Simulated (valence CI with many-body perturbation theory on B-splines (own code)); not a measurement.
## Mc CXI: what the settings do

Calculated by configuration interaction combined with many-body perturbation theory (CI+MBPT): three valence electrons over a frozen Dirac-Fock core [He], a basis of 6 s, 6 p, 5 d, 3 f, 1 g functions for each j, with the one-electron correlation potential Σ1, the two-electron term Σ2, the three-electron term Σ3, Breit, model QED; selected CI, second order for the rest, scaled by the run's own slope (own B-spline code, finite nucleus).

The last digits are not significant, and no measured levels were compared; by estimate large intervals hold to a few tenths of a per cent, small ones and those within an open d or f shell to about a per cent. The start configuration was taken from a lighter ion of the sequence.

The reference run has the lowest level (2s^2 2p1/2) J=1/2 and an ionisation energy of 57654.2 eV. Its largest variational space holds 3101 state functions.

Levels are named by their leading jj configuration (3d3/2^4 stands for four electrons in 3d with j = 3/2), which in mixed levels can hold well under half, so a name can repeat and another be missing. Letters in brackets count levels of one name in rising energy.

Changed runs:
A. factor on the speed of light 1 → 10; QED terms on → off
B. scale of Σ1 1 → 0.9
C. correlating orbitals by l 3 3 3 2 1 → 2 1 1 1 3
D. start configuration 2s2 2p1 → 2s2 2p2 (bad on purpose)

Excitation energies of the reference run in × 10³ cm⁻¹, and shifts in cm⁻¹:

```
                     Level  Reference           A      B      C
        (2s 2p1/2^2) J=1/2     3793.2    -1942412   +963    +96
        (2s^2 2p3/2) J=3/2     107531  -106949583   -973   -922
(2s 2p1/2 2p3/2) J=3/2 [a]     109652  -107523714    -32   -798
    (2s 2p1/2 2p3/2) J=5/2     109900  -107498661    -30   -872
(2s 2p1/2 2p3/2) J=3/2 [b]     111214  -107748510    -31   -665
    (2s 2p1/2 2p3/2) J=1/2     111275  -107292313    -31   -905
     (2p1/2^2 2p3/2) J=3/2     115011  -109176382   +901   -760
        (2s 2p3/2^2) J=5/2     217548  -213959589  -1041  -1625
        (2s 2p3/2^2) J=1/2     219294  -214682370  -1042  -1350
        (2s 2p3/2^2) J=3/2     219325  -214666179  -1041  -1240
     (2p1/2 2p3/2^2) J=3/2     221632  -215086516    -63  -1782
     (2p1/2 2p3/2^2) J=5/2     221696  -214981670    -62  -1655
    Ionisation energy (eV)    57654.2    -14957.9  -0.15  -0.26
```

Run D: It gave no result: the electrons of core and valence do not add up to the charge. The program said: "core and valence hold 6 electrons, the ion has 5".

Run times: 4 of the runs behind this needed 3.2 to 6.7 s of wall time each, on one thread of Arm Neoverse V2. The hosts were shared, so the times are rough.
